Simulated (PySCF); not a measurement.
An unknown gives this computed stick spectrum. Method used: PySCF 2.14.0, density-fitted response routines, TDDFT wB97X-D/def2-SVPD, vertical, gas phase, core orbitals frozen in the response. Geometries: GFN2-xTB, one conformer each.

| state | ν̃ (cm⁻¹) | f | main configurations (H = HOMO, L = LUMO) |
| --- | --- | --- | --- |
| S1 | 48800 | 0.0002 | H-1→L (51%), H-3→L (13%) |
| S2 | 51600 | 0.0021 | H-2→L (34%), H-1→L+2 (27%), H-3→L (9%) |
| S3 | 52460 | 0.0001 | H-2→L+2 (66%), H-3→L+2 (20%) |
| S4 | 54070 | 0.0017 | H-3→L+1 (41%), H-1→L+1 (22%), H-2→L+1 (14%) |
| S5 | 58210 | 0.084 | H→L (49%), H→L+1 (12%) |
| S6 | 59580 | 0.288 | H→L+1 (76%) |
| S7 | 59970 | 0.015 | H-3→L (23%), H-1→L (19%), H→L (11%) |
| S8 | 62360 | 0.0027 | H-4→L (56%), H-2→L (10%) |

Triplets computed (Tamm–Dancoff): 4.47, 5.14, 5.61 eV.

Question: Which structure fits? All have the formula C4H8OSi2.
A. `C=C1[SiH2]C=CO[SiH2]1`
B. `O([SiH2]C=C)[SiH2]C#C`
C. `[SiH3]O[SiH]1C=CC=C1`
D. `C=C1C=CO[SiH2][SiH2]1`

Answer: B. Its S1, at 6.05 eV, is the highest among the candidates; the nearest of the others has S1 at 5.34 eV. S1 is HOMO-1→LUMO (51%), HOMO-3→LUMO (13%). Löwdin shares by element: HOMO carbon 67% or more, silicon 10% or more, hydrogen 5% or more (atoms not listed hold the other 18%); LUMO carbon 37% or more, silicon 29% (atoms not listed hold the other 34%). At the same level the other candidates give, for their lowest levels:
- `[SiH3]O[SiH]1C=CC=C1`: 4.14 eV (f 0.042); 5.17 eV (f 0.002); 5.80 eV (f 0.006); 6.81 eV (f 0.000); 6.87 eV (f 0.010); T1 2.56 eV; HOMO -8.53, LUMO 0.03 eV
- `C=C1C=CO[SiH2][SiH2]1`: 4.84 eV (f 0.252); 5.21 eV (f 0.002); 5.99 eV (f 0.012); 6.24 eV (f 0.094); 6.38 eV (f 0.023); T1 3.03 eV; HOMO -8.05, LUMO 0.60 eV
- `C=C1[SiH2]C=CO[SiH2]1`: 5.34 eV (f 0.015); 5.56 eV (f 0.053); 6.42 eV (f 0.015); 6.55 eV (f 0.211); 6.68 eV (f 0.098); T1 4.12 eV; HOMO -8.80, LUMO 0.63 eV

Shape of the structure used: `[CH:1]#[C:2][SiH2:3][O:4][SiH2:5][CH:6]=[CH2:7]`: C2–Si3–O4–Si5 -37°, Si3–O4–Si5–C6 -92°, O4–Si5–C6–C7 7°.

Time and hardware: 4 timed runs behind this (TDDFT wB97X-D/def2-SVPD; inputs of 15 atoms) took 28 to 47 s of wall time each, on one thread of various AMD EPYC, Arm Neoverse and Intel Xeon processors. The hosts were shared, so the times are rough.
